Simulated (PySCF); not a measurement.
# Vertical excitation energies

C3H8AlNO.
Bonds: C1–C2, C2–N3 (triple), N3–Al4, Al4–O5, O5–C6. Hydrogens: H7, H8, H9 on C1; H10, H11 on Al4; H12, H13, H14 on C6.

Method: PySCF 2.14.0, density-fitted response routines, TDDFT PBE0/def2-SVPD, vertical, gas phase, core orbitals frozen in the response. Geometry: GFN2-xTB, one conformer, isolated molecule.

Q: Predict the UV-vis stick spectrum at this level.

A: 

```json
{"state": "S1", "λ (nm)": "275.6", "E (eV)": "4.50", "f": "0.0060", "main configurations (H = HOMO, L = LUMO)": "H→L (93%)"}
{"state": "S2", "λ (nm)": "263.5", "E (eV)": "4.70", "f": "0.022", "main configurations (H = HOMO, L = LUMO)": "H→L+1 (93%)"}
{"state": "S3", "λ (nm)": "234.8", "E (eV)": "5.28", "f": "0.029", "main configurations (H = HOMO, L = LUMO)": "H-1→L (98%)"}
{"state": "S4", "λ (nm)": "229.8", "E (eV)": "5.40", "f": "0.0032", "main configurations (H = HOMO, L = LUMO)": "H-1→L+1 (88%), H→L+2 (11%)"}
{"state": "S5", "λ (nm)": "229.4", "E (eV)": "5.41", "f": "0.0099", "main configurations (H = HOMO, L = LUMO)": "H→L+2 (87%), H-1→L+1 (11%)"}
{"state": "S6", "λ (nm)": "213.3", "E (eV)": "5.81", "f": "0.0061", "main configurations (H = HOMO, L = LUMO)": "H-2→L (93%)"}
{"state": "S7", "λ (nm)": "205.7", "E (eV)": "6.03", "f": "0.029", "main configurations (H = HOMO, L = LUMO)": "H-2→L+1 (85%), H-1→L+2 (9%)"}
{"state": "S8", "λ (nm)": "203.6", "E (eV)": "6.09", "f": "0.012", "main configurations (H = HOMO, L = LUMO)": "H-1→L+2 (88%)"}
```

Triplets (Tamm–Dancoff): T1 4.42 eV, H→L (97%); T2 4.56 eV, H→L+1 (96%); T3 5.07 eV, H-1→L (91%).

The lowest singlet lies at 4.50 eV (276 nm, ultraviolet) and is weak; its leading configuration is HOMO→LUMO (93%). The largest oscillator strength of a single state is 0.029. Löwdin shares by element: HOMO hydrogen 34% or more, oxygen 31%, aluminium 22%; LUMO carbon 47% or more, nitrogen 35%, hydrogen 7% or more. The listed states span 1.59 eV, and the widest gap between neighbours is 0.58 eV (S2 to S3). The oscillator strengths of these states sum to 0.118; summed over the whole spectrum of an exact calculation they would give the number of electrons, 54 (Thomas–Reiche–Kuhn). Weighted by f, the mean energy of these states is 5.44 eV. Singlets were solved by full linear response, triplets in the Tamm–Dancoff approximation.

The run took 27 s on one thread of an x86-64 server (shared host).
